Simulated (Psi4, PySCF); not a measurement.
C2H10AsGa (SMILES [AsH3].[CH3][GaH][CH3]), singlet, at the geometry of the source list, atoms displaced at random by about 0.03 Å a coordinate. Base run: HF/STO-3G, gradient (PySCF).

Input for PySCF:
```python
from pyscf import gto, scf

mol = gto.M(
    atom='''
Ga   -0.551250   -0.272605    0.943260
H    -1.494718   -1.514161    0.679740
C     1.196819   -0.486591    1.741998
H     1.187411   -1.335180    2.456611
H     1.522713    0.378535    2.277990
H     1.929696   -0.794334    0.994127
C    -1.336180    1.595398    0.452209
H    -1.989453    1.946576    1.208234
H    -1.939858    1.588114   -0.509886
H    -0.548489    2.382812    0.345094
As    0.280193   -0.767448   -1.987997
H     1.510045   -1.706744   -2.425022
H     0.788416    0.256161   -2.982723
H    -0.490829   -1.444629   -3.036828
''',
    basis='sto-3g',
    charge=0,
    spin=0,
    verbose=3,
)

mf = scf.RHF(mol)
mf.kernel()
g = mf.nuc_grad_method()
grad = g.kernel()
```

Programs used: Psi4, PySCF; a row that names a program was run with it.

The coordinate followed is x of atom 4.

The base run was repeated with changes; each row names its change, and settings that it needs were set with it.

```json
[
 {"change": "base", "dE/dx (Eh/bohr)": "0.001431", "net force (Eh/bohr)": "0.000000"},
 {"change": "conv_tol = 1e-4", "dE/dx (Eh/bohr)": "0.001411", "net force (Eh/bohr)": "0.000000"},
 {"change": "finite difference step (bohr) = 0.01; conv_tol = 1e-11", "dE/dx (Eh/bohr)": "0.001431", "net force (Eh/bohr)": "-"},
 {"change": "finite difference step (bohr) = 0.05; conv_tol = 1e-11", "dE/dx (Eh/bohr)": "0.001427", "net force (Eh/bohr)": "-"},
 {"change": "code = psi4", "dE/dx (Eh/bohr)": "0.001428", "net force (Eh/bohr)": "0.000000"},
 {"change": "conv_tol = 1e-6", "dE/dx (Eh/bohr)": "0.001430", "net force (Eh/bohr)": "0.000000"},
 {"change": "finite difference step (bohr) = 1e-5; conv_tol = 1e-11", "dE/dx (Eh/bohr)": "0.001431", "net force (Eh/bohr)": "-"},
 {"change": "density fitting = on", "dE/dx (Eh/bohr)": "0.001428", "net force (Eh/bohr)": "0.000000"},
 {"change": "density fitting = on; auxbasis_response = off", "dE/dx (Eh/bohr)": "0.001422", "net force (Eh/bohr)": "0.000492"},
 {"change": "conv_tol = 1e-11", "dE/dx (Eh/bohr)": "0.001431", "net force (Eh/bohr)": "0.000000"},
 {"change": "finite difference step (bohr) = 0.2; conv_tol = 1e-11", "dE/dx (Eh/bohr)": "0.001368", "net force (Eh/bohr)": "-"},
 {"change": "finite difference step (bohr) = 1e-3; conv_tol = 1e-11", "dE/dx (Eh/bohr)": "0.001431", "net force (Eh/bohr)": "-"}
]
```

The net force is zero for an exact gradient.
